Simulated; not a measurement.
Cost and result up the ladder for Co(GeMe3)(CO)4 (C7H9CoGeO4) (22 atoms). Charge 0, multiplicity 1. Geometry: r2SCAN-D4/def2-SVP.

```xyz
22

Co   -0.562    1.643   -0.142
Ge    0.231   -0.675    0.058
C     0.163   -1.221    1.938
C    -0.920   -1.846   -1.010
C     2.074   -0.788   -0.595
H     0.527   -2.258    2.025
H    -0.866   -1.180    2.324
H     0.801   -0.575    2.559
H    -1.963   -1.797   -0.663
H    -0.887   -1.567   -2.074
H    -0.568   -2.886   -0.911
H     2.138   -0.482   -1.649
H     2.742   -0.149    0.001
H     2.422   -1.830   -0.512
C    -1.137    3.318   -0.288
O    -1.508    4.400   -0.382
C     0.818    1.928    0.930
O     1.715    2.120    1.627
C    -2.019    0.924    0.561
O    -2.969    0.462    1.019
C    -0.226    1.329   -1.852
O    -0.007    1.131   -2.966
```

The program on 2 threads of AMD EPYC 7R13 on a shared host and a share (18 GiB) of an NVIDIA H100 80GB HBM3. Times are rough, and most runs start from the orbitals of an earlier one. No level here is sound enough to serve as a yardstick. Binding counts from free atoms at the same level (Co quartet, Ge triplet, C triplet, H doublet, O triplet; other spins of the atoms weren't run), without zero-point energy or a counterpoise term.

The 6-31G sets use Cartesian d functions. B3LYP takes the VWN-RPA correlation. HSE06 is defined as in plane-wave codes, on full-range PBE exchange. Single mean-field runs in def2-TZVP are fitted with def2-universal-jkfit.

Run but left out: HF/6-31G, B2PLYP/def2-TZVP (restricted singlet, unstable in another Hartree–Fock run and untested here); MP2/def2-TZVP, CCSD(T)/def2-SVP (restricted singlet, unstable towards broken spin symmetry).

```csv
level,functions,wall time
PBE-D4/def2-SVP,262,1.6 s
PBE0-D4/def2-TZVP,488,1.9 s
B3LYP-D4/6-31G,175,2.1 s
HSE06-D4/def2-TZVP,488,2.3 s
PBE0-D4/def2-SVP,262,2.4 s
PBE-D4/def2-TZVP (with forces),488,2.5 s
r2SCAN-D4/def2-TZVP (with forces),488,3.1 s
ωB97X-V/def2-TZVP,488,3.9 s
```

Estimate what each level gives for the binding energy per atom (eV).


```tsv
level	binding energy per atom (eV)	remarks
PBE-D4/def2-SVP	4.90	restricted SCF unstable in HF
PBE0-D4/def2-TZVP	4.57	restricted SCF unstable in HF
B3LYP-D4/6-31G	4.37	restricted SCF unstable in HF
HSE06-D4/def2-TZVP	4.58	restricted SCF unstable in HF
PBE0-D4/def2-SVP	4.63	restricted SCF unstable in HF
PBE-D4/def2-TZVP (with forces)	4.81	restricted SCF unstable in HF
r2SCAN-D4/def2-TZVP (with forces)	4.65	restricted SCF unstable in HF
ωB97X-V/def2-TZVP	4.56	restricted SCF unstable in HF
```
